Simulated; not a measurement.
Cn, configuration [Rn] 5f14 6d10 7s2 (a chosen configuration; the ground configuration is not known).

Method: scalar-relativistic Kohn-Sham, BP86, spin-unpolarised, spherical densities, finite nucleus; Fermi nuclear charge, rms radius 6.07 fm (estimated from 0.836 A^(1/3) + 0.57 fm); computed with a radial shooting solver on a logarithmic mesh with Libxc functionals.

Energy parts (eV):
part                       energy
total                 -1276565.27
kinetic                1689178.40
electron-nucleus      -3402057.73
Hartree                 454993.88
exchange-correlation    -18679.81

Orbitals (lengths in bohr, moments of r in powers of bohr):
\begin{tabular}{lrrrr}
orbital & occ. & eigenvalue (eV) & <r^4> & <1/r> \\ \hline
1s & 2 & -192163.1 & 6.222e-08 & 187.1 \\
2s & 2 & -39112.41 & 7.571e-06 & 44.17 \\
2p & 6 & -29390.68 & 9.211e-06 & 31.38 \\
3s & 2 & -10475.43 & 0.0002698 & 15.73 \\
3p & 6 & -7881.880 & 0.0004014 & 12.28 \\
3d & 10 & -6305.073 & 0.0003245 & 11.04 \\
4s & 2 & -2985.301 & 0.005037 & 6.875 \\
4p & 6 & -2146.212 & 0.008206 & 5.582 \\
4d & 10 & -1546.351 & 0.009998 & 4.990 \\
4f & 14 & -989.4691 & 0.009095 & 4.629 \\
5s & 2 & -769.0986 & 0.07294 & 3.255 \\
5p & 6 & -490.1007 & 0.1338 & 2.658 \\
5d & 10 & -271.9922 & 0.2302 & 2.269 \\
5f & 14 & -72.6796 & 0.5742 & 1.829 \\
6s & 2 & -135.7979 & 1.285 & 1.477 \\
6p & 6 & -61.2939 & 3.389 & 1.129 \\
6d & 10 & -8.2127 & 24.22 & 0.7443 \\
7s & 2 & -9.4166 & 74.71 & 0.5185 \\
\end{tabular}

The highest occupied level is 6d at -8.213 eV. The electron density at the nucleus is 4.056e+07 e/bohr^3 (large components only). The density falls to 0.001 e/bohr^3 at r = 4.29 bohr.

Cost: the calculation behind this took 0.19 s (wall time) on one thread (processor not recorded).
